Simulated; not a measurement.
Values are calculated unless marked as measured or tabulated.
Species: Md XXIII. Configuration: [Xe] 4f14 5d10 6s1.

Code: a radial shooting solver on a logarithmic mesh with Libxc functionals. Model: non-relativistic Kohn-Sham, PBE, spin-polarised, spherical densities, point nucleus; open shells are filled with parallel spins first (spin-orbit coupling, left out, can overturn this in heavy ions); relativity is left out, which matters for an element this heavy.

Energy parts (eV):
part                       energy
total                  -867263.31
kinetic                 867129.71
electron-nucleus      -2015793.84
Hartree                 294628.94
exchange-correlation    -13228.11

Orbitals (lengths in bohr, moments of r in powers of bohr; r(max) is where P^2 peaks; r(90%) holds 90 % of the orbital's charge):
orbital	occ.	eigenvalue (eV)	<1/r>	r(90%)	r(max)
1s up	1	-122471.3	100.4	0.0266	0.009938
1s down	1	-122471.2	100.4	0.0266	0.009938
2s up	1	-22079.52	23.91	0.0955	0.05363
2s down	1	-22079.44	23.91	0.0955	0.05363
2p up	3	-21445.14	23.96	0.0847	0.04146
2p down	3	-21445.06	23.96	0.0847	0.04146
3s up	1	-6123.783	9.501	0.224	0.1441
3s down	1	-6123.703	9.501	0.224	0.1441
3p up	3	-5807.616	9.472	0.217	0.1347
3p down	3	-5807.534	9.472	0.217	0.1347
3d up	5	-5216.869	9.432	0.193	0.1046
3d down	5	-5216.793	9.432	0.193	0.1046
4s up	1	-1992.975	4.399	0.458	0.3099
4s down	1	-1992.842	4.399	0.458	0.3099
4p up	3	-1841.997	4.330	0.459	0.3057
4p down	3	-1841.861	4.330	0.459	0.3057
4d up	5	-1559.419	4.197	0.459	0.2918
4d down	5	-1559.284	4.197	0.459	0.2918
4f up	7	-1165.378	4.000	0.446	0.2424
4f down	7	-1165.251	4.000	0.446	0.2424
5s up	1	-809.6169	2.189	0.873	0.6113
5s down	1	-809.2062	2.190	0.873	0.6113
5p up	3	-744.9221	2.119	0.899	0.6224
5p down	3	-744.4752	2.120	0.898	0.6224
5d up	5	-627.8470	1.974	0.956	0.6455
5d down	5	-627.3055	1.977	0.955	0.6454
6s up	1	-429.0096	1.227	1.51	1.111
6s down	0	-427.1140	1.229	1.51	1.111

The highest occupied level is 6s up at -429.01 eV. The electron density at the nucleus is 7.462e+05 e/bohr^3.

The calculation behind this needed 0.25 s of wall time on one thread (processor not recorded).
